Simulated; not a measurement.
The numbers below are computed, except where a source is named.
All-electron atom: the thorium ion Th3+ in [Rn] 5f1.

Level of theory: scalar-relativistic Kohn-Sham, SCAN, spin-polarised, spherical densities, finite nucleus; open shells are filled with parallel spins first (spin-orbit coupling, left out, can overturn this in heavy ions); meta-GGA in the generalised Kohn-Sham scheme; Fermi nuclear charge, rms radius 5.7848 fm (a radial shooting solver on a logarithmic mesh with Libxc functionals).

Energy parts (hartree):
total: -26436.1910
kinetic: 30782.9928
electron-nucleus: -66580.2138
Hartree: 9815.5963
exchange-correlation: -454.5665

Orbitals (lengths in bohr, moments of r in powers of bohr; r(max) is where P^2 peaks):
1s up: occ. 1; eigenvalue (hartree) -4044.255; r(max) 0.008451
1s down: occ. 1; eigenvalue (hartree) -4044.255; r(max) 0.008451
2s up: occ. 1; eigenvalue (hartree) -751.8111; r(max) 0.04992
2s down: occ. 1; eigenvalue (hartree) -751.8110; r(max) 0.04992
2p up: occ. 3; eigenvalue (hartree) -629.4925; r(max) 0.04242
2p down: occ. 3; eigenvalue (hartree) -629.4925; r(max) 0.04242
3s up: occ. 1; eigenvalue (hartree) -189.4897; r(max) 0.1411
3s down: occ. 1; eigenvalue (hartree) -189.4872; r(max) 0.1410
3p up: occ. 3; eigenvalue (hartree) -155.1802; r(max) 0.1433
3p down: occ. 3; eigenvalue (hartree) -155.1774; r(max) 0.1433
3d up: occ. 5; eigenvalue (hartree) -124.2353; r(max) 0.1172
3d down: occ. 5; eigenvalue (hartree) -124.2330; r(max) 0.1172
4s up: occ. 1; eigenvalue (hartree) -48.42280; r(max) 0.3149
4s down: occ. 1; eigenvalue (hartree) -48.42061; r(max) 0.3149
4p up: occ. 3; eigenvalue (hartree) -37.15919; r(max) 0.3352
4p down: occ. 3; eigenvalue (hartree) -37.15711; r(max) 0.3352
4d up: occ. 5; eigenvalue (hartree) -25.39991; r(max) 0.3389
4d down: occ. 5; eigenvalue (hartree) -25.39740; r(max) 0.3389
4f up: occ. 7; eigenvalue (hartree) -12.85640; r(max) 0.2967
4f down: occ. 7; eigenvalue (hartree) -12.85251; r(max) 0.2967
5s up: occ. 1; eigenvalue (hartree) -11.19068; r(max) 0.6605
5s down: occ. 1; eigenvalue (hartree) -11.18528; r(max) 0.6605
5p up: occ. 3; eigenvalue (hartree) -7.77283; r(max) 0.7332
5p down: occ. 3; eigenvalue (hartree) -7.76361; r(max) 0.7328
5d up: occ. 5; eigenvalue (hartree) -4.05395; r(max) 0.8331
5d down: occ. 5; eigenvalue (hartree) -4.03612; r(max) 0.8322
5f up: occ. 1; eigenvalue (hartree) -0.82694; r(max) 1.164
6s up: occ. 1; eigenvalue (hartree) -2.42872; r(max) 1.421
6s down: occ. 1; eigenvalue (hartree) -2.41316; r(max) 1.423
6p up: occ. 3; eigenvalue (hartree) -1.60149; r(max) 1.689
6p down: occ. 3; eigenvalue (hartree) -1.58617; r(max) 1.685

The highest occupied level is 5f up at -22.502 eV. The density falls to 0.001 e/bohr^3 at r = 3.66 bohr. For comparison, the ionisation energy in NIST's Atomic Spectra Database is 28.65 eV (measured). In exact Kohn-Sham theory the highest level is minus the ionisation energy, but local and semilocal functionals leave it too shallow, through self-interaction and a potential that decays too fast; potentials with the right tail come closer. The electron density at the nucleus is 5.725e+06 e/bohr^3 (large components only). The spin density at the nucleus is 4.938 e/bohr^3 (1s 0.041, 2s -0.286, 3s -1.790, 4s 1.274, 5s -2.798, 6s 8.497). Summed over all electrons, <r^2> = 52.28 bohr^2, which gives a Langevin (diamagnetic) susceptibility term of -41.4 x 10^-6 cm^3/mol.

Empty levels of this run are not shown, since the potential may be unsettled where no density lies.

The calculation behind this took 0.35 s of wall time on one thread (processor not recorded).
